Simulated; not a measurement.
Tm61+, 8 electrons, occupied as [He] 2s2 2p4. Calculated with a radial shooting solver on a logarithmic mesh with Libxc functionals: Dirac Kohn-Sham, BLYP, spin-unpolarised, spherical densities, finite nucleus; open shells fill j = l - 1/2 first; Fermi nuclear charge, rms radius 5.2256 fm.

Unscreened Slater integrals over Kohn-Sham orbitals (hartree). Large and small components are both included.

F0(2p3/2,2p3/2): 12.159
F2(2p3/2,2p3/2): 5.8135
F0(2p3/2,2p1/2): 12.737
G2(2p3/2,2p1/2): 5.6843
F0(2p3/2,2s1/2): 11.458
G1(2p3/2,2s1/2): 6.4423
F0(2p3/2,1s1/2): 16.478
G1(2p3/2,1s1/2): 2.9500
F0(2p1/2,2p1/2): 13.437
F0(2p1/2,2s1/2): 11.935
G1(2p1/2,2s1/2): 6.2413
F0(2p1/2,1s1/2): 18.519
G1(2p1/2,1s1/2): 3.2930
F0(2s1/2,2s1/2): 11.033
F0(2s1/2,1s1/2): 15.836
G0(2s1/2,1s1/2): 1.8478
F0(1s1/2,1s1/2): 47.483

Time and hardware: the run behind this took 0.03 s (wall time) on one thread (processor not recorded).
